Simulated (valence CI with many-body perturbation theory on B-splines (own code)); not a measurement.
Values are calculated unless marked as measured or tabulated.
# Fr²³⁺: input, log and results

Method: valence CI with perturbative core correlation (CI+MBPT): four valence electrons over a frozen Dirac-Fock core [Kr] 4d10 4f14, radial functions for each j: 11 s, 11 p, 9 d, 7 f, 5 g, 2 h, 1 i, with the one-electron correlation potential Σ1 (screened to all orders), the two-electron term Σ2, the three-electron term Σ3, Breit, model QED; selected single and double excitations, second order for the rest (own B-spline code, finite nucleus).

Command, and the settings that its task file holds:

```sh
python run_cv.py task.json out
```

```
atom Fr  Z=87  mass_number=223  rms_radius_fm=5.6951
core [Kr] 4d10 4f14
valence 5s2 5p2
avg = 1
basis = L
breit = 1
cap = 40000
capref = 1200
cscale = 1
de = 0.0
dress = 0
eps = 2e-08
h = 0.27
hh = 1
l2 = 3
lcore = 6
maxit = 60
n2 = 5
natural = 1
nlev = 60
nno = [7, 7, 6, 5, 4, 2, 1]
nroot = 26
nsp = [4, 4, 3, 2, 1, 0, 0]
pt2 = 1
qed = 1
rpa = 1
s1 = 1
s2 = 1
s3 = 1
screen = 1
tol = 2e-05
```

It took 120 s on 1 thread of Arm Neoverse V1, on a shared host.

Log. The first blocks belong to the next ion, which gives the ionisation energy. Fields: 2J, parity (1 odd), roots, reference size, generating configurations, candidates as configurations/state functions, variational space P, stored matrix elements, Davidson steps; e2 is the range of second-order energies in hartree. The first line gives the box (bohr), its intervals, the orbitals and the steps of their self-consistent field. Window is the range of levels sought, series limit the energy at which the first omitted orbital would enter, core excitation an estimate of the first excitation out of the core, left out the lowest levels not solved, and shifts from estimates the range by which levels moved from their first estimate, all in cm⁻¹.

```
rmax 7.9 intervals 60 orbitals 81 references ['5s2 5p2', '5s 5p3', '5s2 5p 5d', '5p4', '5s 5p2 5d'] scf 4 t 1.5
2J=1 par=1 roots 2 ref 34 generators 5 cand 5264/7991 P 1686/2479 nnz 0 it 5
2J=1 par=1 roots 2 ref 34 generators 14 cand 7250/11011 P 2297/3413 nnz 1.9e+06 it 4
   second order: generators 18 cand 8606/13246 e2 -0.00002 -0.00001
reference levels 670, estimated 14, window 838709 1/cm; series limit 3600969, core excitation 1048386
2J=0 par=0 roots 2 ref 34 generators 6 cand 9876/15873 P 2377/3358 nnz 1.5e+06 it 4
2J=0 par=0 roots 2 ref 34 generators 9 cand 16963/32036 P 3357/4880 nnz 2.5e+06 it 5
   second order: generators 18 cand 26366/52229 e2 -0.00004 -0.00002
2J=2 par=0 roots 1 ref 66 generators 3 cand 12720/52339 P 1659/5177 nnz 4.9e+06 it 4
2J=2 par=0 roots 1 ref 66 generators 6 cand 14800/63626 P 2448/7673 nnz 9.3e+06 it 5
   second order: generators 12 cand 25942/120537 e2 -0.00006 -0.00006
2J=4 par=0 roots 2 ref 94 generators 6 cand 16332/81527 P 2427/7998 nnz 9.8e+06 it 4
2J=4 par=0 roots 2 ref 94 generators 12 cand 17883/100444 P 3600/12437 nnz 2.1e+07 it 5
   second order: generators 23 cand 32439/213899 e2 -0.00008 -0.00008
2J=4 par=1 roots 2 ref 77 generators 7 cand 16377/71320 P 2230/7998 nnz 7.6e+06 it 4
2J=4 par=1 roots 2 ref 77 generators 14 cand 22274/126905 P 4537/16660 nnz 2.8e+07 it 5
   second order: generators 24 cand 33928/213709 e2 -0.00009 -0.00009
2J=2 par=1 roots 2 ref 65 generators 8 cand 14683/56643 P 2905/8000 nnz 7.2e+06 it 4
2J=2 par=1 roots 2 ref 65 generators 15 cand 25482/116106 P 4940/14728 nnz 2e+07 it 5
   second order: generators 27 cand 36579/178515 e2 -0.00011 -0.00006
left out: unestimated 1231590, estimated 1117906, shifts from estimates -11 to 47
operators 9.9
```

The Davidson iterations converged.

No measured spectrum was set against this ion. As an estimate, levels hold to about 250 cm⁻¹ or 0.2 % of their energy and the worst to 1 %, as in measured heavy ions of charge 2 to 7. The list stops below the first excitations out of the core.

* Valence energy: -110.3071 hartree
* Ionisation energy: 674.93 eV (NIST: 690 ± 30 eV (theoretical))
* Reference configurations for the orbitals: 5s2 5p2, 5s 5p3, 5s2 5p 5d, 5p4, 5s 5p2 5d
* Radial orbitals: 81
* Box radius: 7.852 bohr
* Largest variational space: 16660
* Lowest levels: (5s^2 5p1/2^2) J=0 0, (5s^2 5p1/2 5p3/2) J=1 352410, (5s^2 5p1/2 5p3/2) J=2 371000, (5s^2 5p3/2^2) J=2 738070, (5s^2 5p3/2^2) J=0 778730, (5s 5p1/2^2 5p3/2) J=2 799400 cm⁻¹

Levels are named by their leading jj configuration (3d3/2^4 stands for four electrons in 3d with j = 3/2), which in mixed levels can hold well under half, so a name can repeat and another be missing.
